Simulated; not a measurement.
Values are calculated unless marked as measured or tabulated.
Excited configurations of Cm: one electron is placed in a higher orbital outside [Rn] 5f7 7s2. The ground configuration is [Rn] 5f7 6d1 7s2. Level of theory: Dirac Kohn-Sham, PBE, spin-unpolarised, spherical densities, point nucleus; open shells are shared between the two j in proportion to 2j + 1 (a radial shooting solver on a logarithmic mesh with Libxc functionals). Excitation = E - E(ground); binding = E(ion) - E, where the ion is the core of charge +1; n* = 1/sqrt(2 binding) in atomic units, and the quantum defect is n - n*. Eigenvalue and <r> are those of j = l + 1/2.

outer orbital  excitation (eV)  binding (eV)     n*  quantum defect  eigenvalue (eV)  <r> (bohr)
6f                       4.285         0.931  3.822           2.178           -0.425       16.69
7p                       1.269         3.947  1.857           5.143           -1.736       5.641
7d                       3.707         1.510  3.002           3.998           -0.710       11.44
7f                       4.559         0.657  4.550           2.450           -0.367       27.96

The Delta-SCF ionisation energy is 5.217 eV (NIST Atomic Spectra Database: 5.992 eV, measured). Self-interaction in the functional shifts the binding energies and quantum defects, so they are the method's values and not measured ones. Spin polarisation and multiplet splitting are left out, so open shells lie too high by an amount that depends on their filling. Sharing an open shell by 2j + 1 raises it above the true ground level by a part of the spin-orbit splitting, which enters the differences from NIST.

Beside tabulated values, note that spin-unpolarised runs miss the spin-polarisation part of the exchange energy of open shells.

Run times: 6 timed runs behind this needed 0.25 to 0.34 s of wall time each (median 0.26 s), on one thread (processor not recorded).
